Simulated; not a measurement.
Results of a calculation; reference values are marked as such.
All-electron atom: Md XIX in [Hg] 5f3.

Code: a radial shooting solver on a logarithmic mesh with Libxc functionals. Model: scalar-relativistic Kohn-Sham, PBEsol, spin-polarised, spherical densities, point nucleus; open shells are filled with parallel spins first (spin-orbit coupling, left out, can overturn this in heavy ions).

Energy parts (hartree):
part                       energy
total                 -35543.9339
kinetic                43978.7281
electron-nucleus      -90802.6916
Hartree                11817.4196
exchange-correlation    -537.3900

Orbitals (lengths in bohr, moments of r in powers of bohr; r(90%) holds 90 % of the orbital's charge):
| orbital | occ. | eigenvalue (hartree) | <1/r> | <r> | r(90%) | <r^2> |
|---|---|---|---|---|---|---|
| 1s up | 1 | -5403.596 | 148.1 | 0.01177 | 0.0221 | 0.0001976 |
| 1s down | 1 | -5403.597 | 148.1 | 0.01177 | 0.0221 | 0.0001976 |
| 2s up | 1 | -1060.045 | 34.90 | 0.04939 | 0.0776 | 0.002918 |
| 2s down | 1 | -1060.043 | 34.90 | 0.04939 | 0.0776 | 0.002918 |
| 2p up | 3 | -848.3563 | 27.26 | 0.04752 | 0.0780 | 0.002775 |
| 2p down | 3 | -848.3551 | 27.26 | 0.04752 | 0.0780 | 0.002775 |
| 3s up | 1 | -286.0278 | 12.70 | 0.1279 | 0.188 | 0.01876 |
| 3s down | 1 | -286.0003 | 12.70 | 0.1279 | 0.188 | 0.01876 |
| 3p up | 3 | -228.5781 | 10.60 | 0.1346 | 0.202 | 0.02106 |
| 3p down | 3 | -228.5487 | 10.60 | 0.1346 | 0.202 | 0.02105 |
| 3d up | 5 | -186.3477 | 9.712 | 0.1231 | 0.190 | 0.01770 |
| 3d down | 5 | -186.3240 | 9.712 | 0.1231 | 0.190 | 0.01770 |
| 4s up | 1 | -87.02344 | 5.571 | 0.2741 | 0.392 | 0.08476 |
| 4s down | 1 | -87.00561 | 5.570 | 0.2741 | 0.392 | 0.08476 |
| 4p up | 3 | -68.32956 | 4.748 | 0.2999 | 0.432 | 0.1021 |
| 4p down | 3 | -68.31386 | 4.748 | 0.2999 | 0.432 | 0.1020 |
| 4d up | 5 | -52.22753 | 4.283 | 0.3095 | 0.456 | 0.1100 |
| 4d down | 5 | -52.20967 | 4.283 | 0.3094 | 0.456 | 0.1100 |
| 4f up | 7 | -36.09116 | 3.948 | 0.2981 | 0.456 | 0.1029 |
| 4f down | 7 | -36.06408 | 3.948 | 0.2980 | 0.456 | 0.1029 |
| 5s up | 1 | -30.65968 | 2.616 | 0.5484 | 0.770 | 0.3356 |
| 5s down | 1 | -30.57701 | 2.621 | 0.5477 | 0.769 | 0.3348 |
| 5p up | 3 | -24.48776 | 2.236 | 0.6167 | 0.870 | 0.4255 |
| 5p down | 3 | -24.38677 | 2.240 | 0.6159 | 0.869 | 0.4245 |
| 5d up | 5 | -18.69685 | 1.939 | 0.6884 | 0.984 | 0.5335 |
| 5d down | 5 | -18.58482 | 1.942 | 0.6876 | 0.983 | 0.5325 |
| 5f up | 3 | -13.05683 | 1.614 | 0.7940 | 1.16 | 0.7173 |
| 5f down | 0 | -12.94038 | 1.615 | 0.7942 | 1.16 | 0.7183 |
| 6s up | 1 | -14.17101 | 1.343 | 1.025 | 1.42 | 1.163 |
| 6s down | 1 | -14.06914 | 1.338 | 1.027 | 1.42 | 1.169 |

The highest occupied level is 5f up at -355.29 eV. For comparison, the ionisation energy in NIST's Atomic Spectra Database is 386 eV (theoretical). In exact Kohn-Sham theory the highest level is minus the ionisation energy, but local and semilocal functionals leave it too shallow, through self-interaction and a potential that decays too fast; potentials with the right tail come closer. Spin moment in Bohr magnetons: 3.

Timing: the run behind this took 0.38 s (wall time) on one thread (processor not recorded).
